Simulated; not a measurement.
Consider the homolysis of the C–Si bond: `C[Si](F)(F)F` → `[CH3]`• + `F[Si](F)F`•.

Calculated with an electronic-structure code (gas phase, PBE0-D4/def2-TZVP geometries, no zero-point term in ΔE). CBS: MP2 limit from def2 TZ/QZ plus the TZ coupled-cluster correction, frozen cores. This one scheme is used for every species. Functionals use def2-TZVPP. HSE06 is defined as in plane-wave codes. No spin–orbit coupling; open shells (•) take unrestricted orbitals.

`C[Si](F)(F)F`:

Z-matrix (Å, degrees):
```
C
Si 1 1.828
H 1 1.092 2 110.5
H 1 1.092 2 110.5 3 120.0
H 1 1.092 2 110.5 3 -120.0
F 2 1.579 1 111.8 3 179.9
F 2 1.579 1 111.8 3 -60.1
F 2 1.579 1 111.8 3 59.9
```

`[CH3]`•:

Cartesian coordinates in Å:
```
C 0.000 0.000 0.000
H 0.541 -0.931 0.080
H -0.154 0.454 -0.968
H -0.388 0.478 0.888
```

`F[Si](F)F`•:

```xyz
4

F     1.311    0.007   -0.694
Si   -0.233    0.034   -0.353
F    -0.496    1.254    0.617
F    -0.581   -1.295    0.430
```

```csv
species,HSE06-D4 energy (Eh)
`C[Si](F)(F)F`,-628.85319
`[CH3]`•,-39.79745
`F[Si](F)F`•,-588.89097
```

Question: Work out ΔE.

Answer: ΔE = (-39.79745) + (-588.89097) − (-628.85319) = 0.16477 Eh = +4.48 eV. CCSD(T)/CBS gives +4.64 eV.

Question: What do rigid-rotor, harmonic-oscillator terms from PBE0-D4/def2-TZVP frequencies (298.15 K, 1 bar) make of the CCSD(T)/CBS value? (An estimate is asked.)

Answer: the program gave: ΔZPE = -0.22 eV, ΔH = +4.48 eV, ΔS = 162 J/(mol·K), ΔG = +3.98 eV. Open shells count their whole term as degenerate.

Largest T1 diagnostic among the species: 0.014.

From PBE to PBE0 (25 % exact exchange), in def2-TZVPP and without D4, ΔE moves by +0.06 eV. At CCSD(T), def2-SVP lies −0.16 eV from the extrapolated value and def2-TZVPP −0.09 eV: correlation converges slowly with the basis, and small sets miss more of it in the bonded molecule than in its fragments. In def2-TZVPP, CCSD(T) changes the Hartree–Fock value by +1.08 eV (the triples alone add +0.07 eV) and MP2 changes it by +1.15 eV; breaking electron pairs costs correlation energy, which Hartree–Fock lacks.

Wall times of runs on species here (4 to 8 atoms): PBE0-D4/def2-TZVPP single point (3 runs), 0.35 to 1.9 s each on 2 to 4 threads; HSE06-D4/def2-TZVPP single point (2 runs), 0.45 to 2.2 s each on 2 threads; CCSD(T)/def2-SVP single point (3 runs), 0.4 to 2.7 s each on 2 to 4 threads; PBE0-D4/def2-TZVP relaxation (3 runs), 1.4 to 15 s each on 2 to 4 threads; PBE0-D4/def2-TZVP vibrational analysis (3 runs), 3.1 to 71 s each on 2 to 4 threads; CCSD(T)/def2-TZVPP single point (3 runs), 1.1 to 39 s each on 2 to 4 threads. The processor was Arm Neoverse V1 (where recorded). Some hosts were shared, and the program was a development build.
